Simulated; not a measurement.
Results of a calculation; reference values are marked as such.
All-electron atom: Ar3.75+ in [Ne] 3s2 3p(up 2.25, down 0) (fractional occupations, a model configuration). Level of theory: non-relativistic Kohn-Sham, r2SCAN, spin-polarised, spherical densities, point nucleus; meta-GGA in the generalised Kohn-Sham scheme (a radial shooting solver on a logarithmic mesh with Libxc functionals).

Unscreened Slater integrals over Kohn-Sham orbitals (eV). They are taken over the spin-up orbitals.

\begin{tabular}{lr}
integral & value \\ \hline
F0(3p,3p) & 18.214 \\
F2(3p,3p) & 9.3615 \\
F0(3p,3s) & 18.733 \\
G1(3p,3s) & 12.624 \\
F0(3p,2p) & 24.479 \\
F2(3p,2p) & 4.7218 \\
G0(3p,2p) & 1.9170 \\
G2(3p,2p) & 1.9495 \\
F0(3p,2s) & 24.102 \\
G1(3p,2s) & 1.4702 \\
F0(3s,3s) & 19.309 \\
F0(3s,2p) & 25.456 \\
G1(3s,2p) & 2.0722 \\
F0(3s,2s) & 25.165 \\
G0(3s,2s) & 1.6617 \\
F0(2p,2p) & 66.424 \\
F2(2p,2p) & 30.972 \\
F0(2p,2s) & 62.296 \\
G1(2p,2s) & 36.643 \\
F0(2s,2s) & 59.575 \\
\end{tabular}

Derived for the open shells (J is the average intra-shell exchange parameter used in DFT+U). 3p: J = F2/5 = 1.872 eV.

Time and hardware: the run behind this needed 0.08 s on one thread (processor not recorded).
